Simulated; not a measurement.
Gd55+, 9 electrons, occupied as 1s1 2s2 2p6 (not the ground configuration). All-electron calculation, Dirac Kohn-Sham, B86b exchange with PBE correlation, spin-unpolarised, spherical densities, finite nucleus; Fermi nuclear charge, rms radius 5.1569 fm. Program: a radial shooting solver on a logarithmic mesh with Libxc functionals.

Radial electron density D(r) = 4 pi r^2 rho(r):

```
   r/bohr * D(r) (the largest magnitude, 94, reaches the edge; | marks zero)
  0.00134 | *
 0.001499 |  *
 0.001663 |  *
  0.00186 |   *
 0.002064 |   *
  0.00229 |    *
 0.002562 |     *
 0.002842 |      *
 0.003179 |       *
 0.003528 |        *
 0.003946 |          *
 0.004378 |           *
 0.004897 |             *
 0.005434 |              *
 0.006029 |                *
 0.006744 |                  *
 0.007483 |                    *
  0.00837 |                      *
 0.009287 |                       *
  0.01039 |                         *
  0.01153 |                          *
  0.01289 |                           *
  0.01431 |                            *
  0.01587 |                            *
  0.01775 |                            *
   0.0197 |                            *
  0.02204 |                            *
  0.02445 |                            *
  0.02735 |                             *
  0.03035 |                              *
  0.03394 |                                *
  0.03766 |                                    *
  0.04179 |                                        *
  0.04674 |                                             *
  0.05186 |                                                 *
  0.05801 |                                                    *
  0.06437 |                                                      *
    0.072 |                                                     *
  0.07989 |                                                  *
  0.08936 |                                            *
  0.09915 |                                     *
     0.11 |                             *
   0.1231 |                    *
   0.1365 |             *
   0.1527 |       *
   0.1695 |    *
   0.1895 | *
   0.2103 |*
   0.2352 *
    0.261 *
   0.2896 *
    0.324 *
   0.3595 *
   0.4021 *
```

D(r) has 2 maxima, at r = 0.0169, 0.0665 bohr, and minima at 0.0222 bohr, inside which lie 0.82 electrons.

Cost: the calculation behind this needed 0.07 s (wall time) on one thread of Arm Neoverse N1. The host was shared, so the time is rough.
